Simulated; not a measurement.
Reactions of CH₈FNO₂Si₂, SMILES `CN([SiH2]F)[SiH](O)O`.

Program: an electronic-structure code. Geometries: PBE0-D4/def2-TZVP. ΔE: electronic, gas phase. CBS: MP2 limit from def2 TZ/QZ plus the TZ coupled-cluster correction, frozen cores. This one scheme is used for every species. Functionals use def2-TZVPP. Elements past krypton have def2 core potentials. For Ge, Te outer-core shells are correlated without core-valence functions, which leaves a few kJ/mol of doubt a bond. Scalar relativity is left out up to krypton. One conformer a species, not always the lowest.

| reaction | ωB97X-V (kJ/mol) | CCSD/CBS(def2) (kJ/mol) | CCSD(T)/CBS(def2) (kJ/mol) |
| --- | --- | --- | --- |
| `CN([SiH2]F)[SiH](O)O` + H–F → `O[SiH](O)F` + `CN[SiH2]F` | -93 | -93 | -88 |
| `CN([SiH2]F)[SiH](O)O` + `NBO` → `NBO[SiH2]F` + `CN[SiH](O)O` | -39 | -44 | -40 |
| `CN([SiH2]F)[SiH](O)O` + `N[SiH](N)F` → `CN[SiH](N)F` + `O[SiH](O)N[SiH2]F` | -5 | -6 | -4 |
| `CN([SiH2]F)[SiH](O)O` + `[OH][GeH2][OH]` → `[OH][GeH2][O][SiH](O)O` + `CN[SiH2]F` | -74 | -76 | -73 |
| `CN([SiH2]F)[SiH](O)O` + `O[Si](O)(F)F` → `O[SiH](O)O[Si](O)(F)F` + `CN[SiH2]F` | -71 | -74 | -71 |
| `CN([SiH2]F)[SiH](O)O` + `SS` → `F[SiH2]SS` + `CN[SiH](O)O` | 13 | 12 | 11 |
| `CN([SiH2]F)[SiH](O)O` + `C[SiH2]N` → `C[SiH2]N[SiH2]F` + `CN[SiH](O)O` | -9 | -12 | -10 |
| `CN([SiH2]F)[SiH](O)O` + `O[SiH](F)F` → `O[SiH](O)O[SiH](F)F` + `CN[SiH2]F` | -64 | -68 | -64 |
| `CN([SiH2]F)[SiH](O)O` + `OC(F)[TeH]` → `COC(F)[TeH]` + `O[SiH](O)N[SiH2]F` | 2 | 2 | 3 |
| `CN([SiH2]F)[SiH](O)O` + `[OH][GeH3]` → `O[SiH](O)[O][GeH3]` + `CN[SiH2]F` | -64 | -68 | -64 |

Largest T1 diagnostic: 0.012, for `NBO[SiH2]F`.

Wall times of runs on species here (2 to 15 atoms): PBE0-D4/def2-TZVPP single point (24 runs), 0.15 to 15 s each on 2 to 4 threads, plus one NVIDIA H100 GPU for 5 of the runs; PBE0-D4/def2-TZVP vibrational analysis (16 runs), 1.2 s to 3.2 min each on 2 to 4 threads, plus one NVIDIA H100 GPU for one of the runs. They ran on various AMD EPYC, Arm Neoverse and Intel Xeon processors (where recorded). Some hosts and some GPUs were shared, and the program was a development build.
